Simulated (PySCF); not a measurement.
## Telling isomers of C$_{5}$H$_{4}$FN$_{3}$ apart by NMR

PySCF calculation with NMR shieldings at PBE0/pcSseg-1/GIAO and GFN2-xTB structure; no relativistic terms, a single conformation, fast rotation and ring inversion assumed for equivalent nuclei, no solvent.

δ = σ(ref) − σ, references computed at the same level: ¹H (σ = 31.72 ppm), ¹³C (σ = 186.93 ppm) against TMS. Splittings of carbon signals by F and P are missing where no couplings were computed. Where no couplings were computed, multiplicities follow the n + 1 count of equivalent neighbours, and m marks all less simple cases (inequivalent or close neighbours, rings, F or P nearby). Shifts are as computed. Against solution values, carbons near 30 ppm lie about +3 ppm off and those near 130 ppm about +5 ppm (rms about the fit 2.1 ppm; single classes can miss by 10 ppm). Of 1328 compounds with measured shifts, 309 miss one by over three times the rms of a fit or turn the order of signals round; such compounds aren't used in these exercises. Signals without a measured value on file couldn't be tested in this way; 1H shifts scatter by 0.2 ppm about their fit, and single ones miss by 0.5 ppm.

(1) Tabulate the signals of `C=Cc1ncnc(F)n1`, `C=Cc1nnncc1F` and their relative energies.

(2) What is the quickest way to tell C=Cc1ncnc(F)n1 from C=Cc1nnncc1F?

Results:

(1) 
| SMILES | carbon types | δC | δH | E rel. (kcal/mol) |
| --- | --- | --- | --- | --- |
| C=Cc1ncnc(F)n1 | 2×C 2×CH 1×CH2 | 180.0, 179.7, 176.3, 143.2, 142.7 | 9.21 (m, 1H), 7.95 (m, 1H), 7.19 (m, 1H), 6.61 (m, 1H) | 0.0 |
| C=Cc1nnncc1F | 2×C 2×CH 1×CH2 | 165.3, 148.3, 143.2, 137.7, 130.9 | 9.15 (m, 1H), 8.29 (m, 1H), 7.43 (m, 1H), 6.55 (m, 1H) | 56.7 |

Energies are electronic energies at PBE0/pcSseg-1 on these geometries, without zero-point or thermal terms, each for the one conformer computed, which needn't be the lowest.

(2) Both give the same number of carbon signals, with the same numbers of each carbon type, so the positions decide. The first has an aromatic CH between two ring heteroatoms at 176.3 ppm, the second a substituted aromatic carbon next to a ring nitrogen (C) at 148.3 ppm. Their most deshielded carbons lie at 180.0 and 165.3 ppm.

Timing: of two timed runs behind this (PBE0/pcSseg-1 NMR shielding; inputs of 13 atoms), the shorter took 17 s of wall time and the longer 63 s, on one thread of Arm Neoverse V2 (where recorded). Some hosts were shared, so the times are rough.
